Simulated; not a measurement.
Input:

Input:
```yaml
crystal:
  periodic: [false, false, false]
  atoms:
    - {symbol: Ge, position_ang: [-0.00000000, -0.00000000, -1.16137475]}
    - {symbol: Br, position_ang: [0.00000000, 0.00000000, 1.06182835]}
basis:
  gaussian:
    orbitals: def2-TZVPD
hamiltonian:
  xc: {name: SVWN5}
total_charge: 1
output: {forces: true}
```

Task: What final total energy does it print?

Result: -4644.20723 Eh (SVWN5/def2-TZVPD). The basis has 111 functions.
